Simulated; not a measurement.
All-electron atom: Fm- in [Rn] 5f13 7s2.

Method: scalar-relativistic Kohn-Sham, PBE, spin-polarised, spherical densities, finite nucleus; open shells are filled with parallel spins first (spin-orbit coupling, left out, can overturn this in heavy ions); Fermi nuclear charge, rms radius 5.89 fm (estimated from 0.836 A^(1/3) + 0.57 fm); hard spherical wall at 6 bohr; computed with a radial shooting solver on a logarithmic mesh with Libxc functionals.

Energy parts (hartree):
part                       energy
total                 -34692.5495
kinetic                42387.2623
electron-nucleus      -89346.0534
Hartree                12817.1999
exchange-correlation    -550.9583

Orbitals (lengths in bohr, moments of r in powers of bohr; r(90%) holds 90 % of the orbital's charge):
| orbital | occ. | eigenvalue (hartree) | r(90%) |
|---|---|---|---|
| 1s down | 1 | -5238.438 | 0.0225 |
| 1s up | 1 | -5238.438 | 0.0225 |
| 2s up | 1 | -1011.845 | 0.0790 |
| 2s down | 1 | -1011.844 | 0.0790 |
| 2p up | 3 | -813.3249 | 0.0789 |
| 2p down | 3 | -813.3248 | 0.0789 |
| 3s up | 1 | -261.6839 | 0.191 |
| 3s down | 1 | -261.6789 | 0.191 |
| 3p up | 3 | -207.6048 | 0.204 |
| 3p down | 3 | -207.5995 | 0.204 |
| 3d up | 5 | -166.5539 | 0.193 |
| 3d down | 5 | -166.5496 | 0.193 |
| 4s up | 1 | -69.35370 | 0.399 |
| 4s down | 1 | -69.35054 | 0.399 |
| 4p up | 3 | -51.74829 | 0.439 |
| 4p down | 3 | -51.74570 | 0.439 |
| 4d up | 5 | -36.10707 | 0.464 |
| 4d down | 5 | -36.10416 | 0.464 |
| 4f up | 7 | -20.28899 | 0.467 |
| 4f down | 7 | -20.28425 | 0.467 |
| 5s up | 1 | -15.49024 | 0.799 |
| 5s down | 1 | -15.47548 | 0.798 |
| 5p up | 3 | -9.84951 | 0.914 |
| 5p down | 3 | -9.83072 | 0.913 |
| 5d up | 5 | -4.50282 | 1.08 |
| 5d down | 5 | -4.48113 | 1.08 |
| 6s up | 1 | -1.71139 | 1.80 |
| 6s down | 1 | -1.69261 | 1.81 |
| 6p up | 3 | -0.45903 | 2.44 |
| 6p down | 3 | -0.44648 | 2.46 |
| 7s up | 1 | 0.20586 | 4.60 |
| 7s down | 1 | 0.20750 | 4.61 |
| 5f up | 7 | 0.30569 | 2.01 |
| 5f down | 6 | 0.32533 | 2.05 |
| 6d up | 0 | 0.36582 | 4.49 |
| 6d down | 0 | 0.36845 | 4.50 |
| 7p up | 0 | 0.40098 | 4.90 |
| 7p down | 0 | 0.40253 | 4.90 |
| 6f up | 0 | 0.71640 | 5.01 |
| 6f down | 0 | 0.71776 | 5.02 |

The highest occupied level is 5f down at 8.853 eV. The electron density at the nucleus is 1.368e+07 e/bohr^3 (large components only). The pressure on the wall is 9.07 GPa.

Time and hardware: the calculation behind this took 0.29 s of wall time on one thread (processor not recorded).
